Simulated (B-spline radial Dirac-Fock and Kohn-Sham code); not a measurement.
Core and valence levels of At⁴⁰⁺

System: At⁴⁰⁺, 1s2 2s2 2p6 3s2 3p6 3d10 4s2 4p6 4d9; nuclear rms radius 5.5391 fm (A = 210).

Calculated with an atomic code on a B-spline grid, using Dirac-Fock ΔSCF + Breit + QED. The model has no electron correlation. Energies are counted from the vacuum level. Subshells whose hole state is unreliable or did not converge are left out.

All terms are in eV, carry their sign (relaxation lowers the binding energy) and add up to the binding energy; ⟨r⟩ is the mean radius of the orbital in the initial state.

```csv
subshell,−ε (Koopmans),relaxation,Breit,QED,binding energy,⟨r⟩ (bohr)
K,98108.6,-70.17,-366.30,-193.67,97478.4,0.015
L1,19359.1,-31.32,-44.51,-30.48,19252.7,0.064
L2,18651.4,-36.51,-72.97,-1.33,18540.6,0.052
L3,16049.2,-31.89,-41.72,-3.62,15971.9,0.061
M1,6084.4,-9.64,-9.10,-7.26,6058.4,0.164
M2,5768.6,-10.69,-14.97,-0.52,5742.5,0.155
M3,5165.4,-9.09,-8.19,-0.97,5147.2,0.171
M4,4661.6,-11.39,-6.71,0.53,4644.0,0.148
N1,2601.7,-1.69,-2.68,-2.19,2595.1,0.340
N2,2459.0,-1.81,-4.31,-0.15,2452.8,0.337
N3,2277.1,-1.50,-2.29,-0.29,2273.0,0.362
"N4,5",2028.0,-1.61,-1.38,0.09,2025.1,0.360
```

For the deepest level, K (1s), the Breit terms make up -0.376 % of the binding energy, QED -0.199 % and orbital relaxation -0.072 %.

Going to the tabulated ground configuration of the next ion removes an electron from N4,5 (4d), computed at 2025.1 eV. NIST lists 2007 ± 4 eV as the ionisation energy of this species (theoretical), -18.12 eV from the computed value. Where a p, d or f shell is open in either ion the computed value averages over both j values and all terms, while the table refers to the lowest levels; that difference holds spin-orbit splitting (largest in heavy or highly charged ions), term energies where several electrons share open shells, and correlation, and it can reach 10 % or more.
